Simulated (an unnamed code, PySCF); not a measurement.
Molecule: C₂H₈O₂Si, net charge 0, singlet state. 
Structure (B3LYP-D3(BJ)/def2-TZVP (unnamed code) minimum search):
```
Si
O 1 1.6403
C 2 1.4200 1 124.13
H 3 1.0897 2 108.15 1 -167.88
H 3 1.0933 4 108.86 2 120.72
H 3 1.0947 4 108.70 5 118.18
O 1 1.6403 2 113.34 3 -65.59
C 7 1.4200 1 124.13 2 -65.59
H 8 1.0897 7 108.15 1 -167.88
H 8 1.0933 9 108.86 7 120.72
H 8 1.0947 9 108.70 10 118.18
H 1 1.4775 2 104.41 3 173.99
H 1 1.4775 12 113.73 2 120.65
```

Dipole moments at this geometry, in debye (magnitudes).

```json
[
 {"level": "SVWN5/def2-TZVPD", "program": "unnamed code", "dipole (D)": "1.12"},
 {"level": "PBE/def2-TZVPD", "program": "PySCF", "dipole (D)": "1.10"},
 {"level": "BLYP/def2-TZVPD", "program": "unnamed code", "dipole (D)": "1.11"},
 {"level": "B97M-V/def2-TZVPD", "program": "unnamed code", "dipole (D)": "1.20"},
 {"level": "PBE0/def2-TZVPD", "program": "unnamed code", "dipole (D)": "1.10"},
 {"level": "TPSSh/def2-TZVPD", "program": "PySCF", "dipole (D)": "1.13"},
 {"level": "r2SCANh/def2-TZVPD", "program": "unnamed code", "dipole (D)": "[?]"},
 {"level": "M06-2X/def2-TZVPD", "program": "PySCF", "dipole (D)": "1.05"},
 {"level": "HSE06/def2-TZVPD", "program": "unnamed code", "dipole (D)": "1.10"},
 {"level": "CAM-B3LYP/def2-TZVPD", "program": "unnamed code", "dipole (D)": "1.12"},
 {"level": "LC-wPBE/def2-TZVPD", "program": "unnamed code", "dipole (D)": "1.15"},
 {"level": "wB97X-V/def2-TZVPD", "program": "unnamed code", "dipole (D)": "1.13"},
 {"level": "CCSD(T)/aug-cc-pV(D+d)Z", "program": "unnamed code", "dipole (D)": "[?]"}
]
```

### Question
What belongs in the gaps?

### Answer

- r2SCANh/def2-TZVPD, dipole (D): 1.12
- CCSD(T)/aug-cc-pV(D+d)Z, dipole (D): 1.12
